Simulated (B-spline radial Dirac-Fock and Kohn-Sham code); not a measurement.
The computed values come from an atomic code on a B-spline grid: Dirac-Fock energy differences between relaxed states, corrected for Breit and QED terms. Free neutral atoms.

**Question.** Order these X-ray lines by photon energy, lowest first.
A. Yb Lγ5
B. Tl Lβ2
C. Es Lη
D. Pu Lβ1
E. Am Lα1
F. Re Lβ3

**Answer.** A (9485.7 eV), F (10162.9 eV), B (12267.3 eV), E (14615.3 eV), D (18292.6 eV), C (18875.8 eV).
